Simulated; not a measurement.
Po II, 83 electrons, occupied as [Hg] 6p2 5f1 (not the ground configuration). All-electron calculation, Dirac Kohn-Sham, PBE, spin-unpolarised, spherical densities, finite nucleus; open shells fill j = l - 1/2 first; Fermi nuclear charge, rms radius 5.5628 fm. Program: a radial shooting solver on a logarithmic mesh with Libxc functionals.

Radial electron density D(r) = 4 pi r^2 rho(r):

r (bohr),D(r) (e/bohr)
0.001398,22.81
0.001654,28.51
0.001957,35.35
0.002333,43.83
0.00276,53.20
0.003265,63.74
0.003862,75.20
0.004568,87.13
0.005404,98.85
0.006444,109.9
0.007623,118.3
0.009018,123.4
0.01067,124.7
0.01262,122.2
0.01505,116.9
0.0178,111.9
0.02106,110.1
0.02491,114.3
0.02946,125.5
0.03513,141.5
0.04156,154.6
0.04916,158.7
0.05816,150.9
0.0688,136.5
0.08204,126.5
0.09705,130.6
0.1148,144.1
0.1358,150.5
0.1606,136.6
0.19,108.7
0.2266,88.30
0.2681,90.49
0.3171,101.3
0.3751,98.81
0.4437,77.81
0.5291,51.20
0.6259,35.46
0.7404,29.47
0.8758,26.00
1.036,20.77
1.235,14.30
1.461,9.286
1.729,5.959
2.045,3.793
2.419,2.264
2.885,1.150
3.412,0.5201
4.037,0.2255
4.775,0.1291
5.649,0.1217
6.682,0.1352
7.968,0.1345
9.426,0.1054
11.15,0.06035
13.19,0.02519
15.6,0.007324
18.6,0.001247
22.01,0.0001368

D(r) has 5 maxima, at r = 0.0103, 0.0480, 0.133, 0.338, 7.30 bohr, and minima at 0.0206, 0.0847, 0.242, 5.26 bohr, inside which lie 2.04, 10.97, 30.15, 82.19 electrons.

Timing: the run behind this needed 0.26 s of wall time on one thread (processor not recorded).
